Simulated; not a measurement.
A set of 12 reactions (ligand exchange), with CCSD(T)/CBS values in kJ/mol:

```tsv
reaction	ΔE
`[OH][AlH][AlH2]` + `O[SiH2][AlH2]` → `[AlH2][O][SiH2][AlH2]` + `[OH][AlH2]`	-160.2
`N[SiH](O)O` + `N[SiH2]F` → `O[SiH](O)N[SiH2]F` + NH₃	-9.4
`[NH2][GaH][O][SiH3]` + H–F → `[F][GaH][O][SiH3]` + NH₃	-40.1
`NBC[SiH2]Cl` + `O[SiH2]F` → `NBO[SiH2]F` + `C[SiH2]Cl`	-104.9
`[F][GeH2][F]` + `[NH2][GeH3]` → `[F][GeH2][NH][GeH3]` + H–F	27.1
`N[Si]N` + H₂S → `N[Si]S` + NH₃	-10.2
`N[SiH]([SiH3])Cl` + HCl → `N[SiH](Cl)Cl` + SiH₄	-105.4
`NB(S)[SiH2][SiH3]` + `O[SiH2]F` → `F[SiH2]O[SiH2][SiH3]` + `NBS`	-105.9
`O[SiH2][O][GeH2][OH]` + `C=C[SiH2]N` → `C=C[SiH2]N[SiH2]O` + `[OH][GeH2][OH]`	52.7
`N[SiH](O)O` + `[OH][AlH2]` → `O[SiH](O)[O][AlH2]` + NH₃	-71.7
`O[SiH2][O][GeH2][OH]` + `SS` → `O[SiH2]SS` + `[OH][GeH2][OH]`	60.2
`BC(F)Br` + `N[SiH3]` → `BN[SiH3]` + `FCBr`	-116.4
```

Program: an electronic-structure code. Geometries: PBE0-D4/def2-TZVP. ΔE: electronic, gas phase. CCSD(T)/CBS adds triple-zeta CCSD(T) − MP2 to the extrapolated MP2 energy (def2 sets, frozen cores). Small cases extrapolate CCSD(T) itself. DFT in def2-TZVPP. B3LYP here is the variant with VWN-RPA as its local correlation; programs differ in this. For Br, Ga, Ge outer-core shells are correlated without core-valence functions, which leaves a few kJ/mol of doubt a bond. Scalar relativity is left out up to krypton. One conformer a species, not always the lowest. Close contacts that the SMILES don't draw, and that count in the energies: Br···B 2.28 Å in `BC(F)Br`.

Q: Give the mean, mean absolute and largest difference (level minus CCSD(T)/CBS, kJ/mol) for: PBE-D4, r2SCAN-D4, B3LYP-D4, ωB97M-V, B2PLYP, PBE, r2SCAN, PBE0, B3LYP, MP2/def2-TZVPP, HF/def2-QZVPP, HF/CBS(def2), MP2/CBS(def2), CCSD/CBS(def2). (An estimate is asked.)

A: Computed: 
```csv
level,mean,mean absolute,largest
PBE-D4,4.8,11.8,22.2
r2SCAN-D4,0.6,4.8,16.7
B3LYP-D4,-1.0,3.7,13.0
ωB97M-V,-0.9,4.0,12.3
B2PLYP,-0.8,6.2,15.5
PBE,5.8,12.0,23.5
r2SCAN,0.9,5.3,18.4
PBE0,3.9,7.6,18.3
B3LYP,0.7,7.2,22.9
MP2/def2-TZVPP,-2.1,2.4,-11.9
HF/def2-QZVPP,-5.3,20.7,-36.4
HF/CBS(def2),-5.4,20.9,-36.9
MP2/CBS(def2),-2.4,3.7,-12.2
CCSD/CBS(def2),-0.3,2.8,-5.6
```

The largest T1 diagnostic in the set is 0.014, for `[F][GaH][O][SiH3]` (customary mark 0.02).

CCSD(T)/CBS is a level of theory with its own doubt, and the functionals carry their triple-zeta basis error, so these figures describe this set and don't rank the functionals.

Wall times of runs on species here (2 to 15 atoms): PBE-D4/def2-TZVPP single point (39 runs), 0.2 to 14 s each on 2 to 4 threads, plus one NVIDIA H100 GPU for 2 of the runs; r2SCAN-D4/def2-TZVPP single point (39 runs), 0.45 to 17 s each on 2 to 4 threads, plus one NVIDIA H100 GPU for 2 of the runs; CCSD(T)/def2-QZVPP single point (10 runs), 0.75 to 84 s each on 2 to 4 threads, plus one NVIDIA H100 GPU for one of the runs; PBE0-D4/def2-TZVP vibrational analysis (31 runs), 1.2 s to 5.3 min each on 2 to 4 threads, plus one NVIDIA H100 GPU for 2 of the runs. They ran on various AMD EPYC, Arm Neoverse and Intel Xeon processors (where recorded). Some hosts and some GPUs were shared, so the times are rough. The program was a development build.
